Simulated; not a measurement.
`C[NH][GeH2][SiH3]` + `CC(C)S` → `CC(C)S[SiH3]` + `C[NH][GeH3]`  (cleavage of the Si–Ge bond)

Gas-phase electronic energies from the program, PBE0-D4/def2-TZVP geometries. CBS: MP2 limit from def2 TZ/QZ plus the TZ coupled-cluster correction, frozen cores. DFT in def2-TZVPP. B3LYP here is the variant with VWN-RPA as its local correlation; programs differ in this. For Ge outer-core shells are correlated without core-valence functions, which leaves a few kJ/mol of doubt a bond. Scalar relativity is left out up to krypton. Each species was taken in one conformer, which may not be the lowest.

| level | ΔE (kcal/mol) | difference from CCSD(T)/CBS |
| --- | --- | --- |
| PBE-D4 | -7.9 | 1.9 |
| r2SCAN-D4 | -9.4 | 0.4 |
| PBE0-D4 | -8.7 | 1.1 |
| B3LYP-D4 | -9.2 | 0.6 |
| B3LYP | -8.5 | 1.3 |
| CCSD/def2-TZVPP | -9.1 | 0.7 |
| MP2/def2-QZVPP | -11.6 | -1.8 |
| SCS-MP2/def2-QZVPP | -11.3 | -1.5 |
| HF/CBS(def2) | -11.1 | -1.3 |
| MP2/CBS(def2) | -11.8 | -2.0 |
| CCSD(T)/CBS | -9.8 | 0 |

Largest T1 diagnostic among the species: 0.012.

From PBE to PBE0 (25 % exact exchange), in def2-TZVPP and without D4, ΔE moves by −0.9 kcal/mol. The D4 term adds −0.8 kcal/mol with B3LYP and −0.4 kcal/mol with PBE0; it sums over pairs of atoms, weighted by their polarisabilities, and B3LYP, whose exchange is more repulsive, gets the larger term.

CCSD(T)/CBS has its own doubt, a few kJ/mol and more with outer-core shells, so smaller differences from it don't rank the levels.

Wall-clock times of runs on species here (10 to 15 atoms): PBE0-D4/def2-TZVPP single point (4 runs), 1.4 to 4 s each on 2 to 4 threads, plus one NVIDIA H100 GPU for one of the runs; PBE0-D4/def2-TZVP vibrational analysis (2 runs), 93 s to 2.8 min each on 2 to 4 threads. They ran on AMD EPYC 7R13 or AMD EPYC 9R45 (where recorded). Some hosts and some GPUs were shared, so the times are rough. The program was a development build.
